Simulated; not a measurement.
Z-matrix (Å, degrees):
```
C
C 1 1.324
H 1 1.081 2 119.4
H 1 1.083 2 122.2 3 179.6
O 2 1.358 1 125.7 3 -179.1
H 2 1.085 1 122.3 3 -1.5
B 5 1.362 2 123.8 1 -42.5
O 7 1.354 5 116.1 2 172.0
H 7 1.199 5 121.2 2 -9.2
H 8 0.958 7 112.6 5 177.4
```

Charge 0, multiplicity 1.

List the CAM-B3LYP/def2-TZVPP orbital energies in eV. (Estimate.)

The calculation gave: Occupied: -523.25, -523.02, -280.53, -278.60, -186.82, -31.30, -30.29, -22.96, -19.42, -17.05, -15.57, -15.44, -14.59, -13.37, -12.48, -12.38, -11.29, -10.67, -8.63. Lowest empty: 1.26, 1.64, 1.88, 2.83, 3.21, 3.58, 4.01, 4.53.
